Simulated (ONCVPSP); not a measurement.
How hard is this magnesium ONCV potential?

ONCVPSP 4.0.1 input, shortened (lines: element, Z, core and valence counts, functional; n l f; lmax; l rc ep ncon nbas qcut; lloc lpopt rc5 dvloc0; l nproj debl; icmod fcfact rcfact), LDA (Perdew-Zunger), scalar-relativistic:

```
  Mg 12.00    3    1        3      upf
    1    0    2.00
    2    0    2.00
    2    1    6.00
    3    0    1.00
    2
    0    2.12    0.00    3    7    3.50
    1    2.22    0.08    4    9    3.60
    2    1.70    0.03    4    8    5.10
    4    1    1.16    1.00
    0    2    2.10
    1    3    3.70
    2    2    3.40
    1    0.65    0.00
```

In the p channel the program set the typed energies aside and used 0.050, 3.750, 7.450 Ha.

For each optimised wave give the share of its norm inside rc, the residual kinetic energy above qcut (Ha) and the cutoffs (Ha) for errors of 10, 1, 0.1 and 0.01 mHa per electron.

```
         wave  norm inside rc  residual KE  10 mHa  1 mHa  0.1 mHa  0.01 mHa
           3s           0.285      5.2e-05     2.6    4.3      5.8      15.9
s projector 2           0.125      1.3e-03     5.1    6.4     11.3      31.2
p projector 1           0.125      8.8e-06     1.2    1.8      4.6       6.7
p projector 2           0.139      2.4e-02     8.3   17.8     63.2      72.1
p projector 3           0.112      8.3e-01    14.7   41.6     86.6     106.8
d projector 1           0.057      1.5e-04     3.9    8.9     14.2      67.7
d projector 2           0.140      2.5e-02    15.6   35.3     93.6     107.1
```

The occupied waves need 4.3 Ha and 5.8 Ha for 1 and 0.1 mHa. The cutoffs count occupied waves only; projector 3 of the p channel, the hardest unoccupied one, needs 42 Ha at the loose tolerance. Note: no bound ghost flagged; GHOST(+) flagged for s at 96.5 eV.

Run time: the ONCVPSP run behind this took 3.3 s on one thread (processor not recorded).
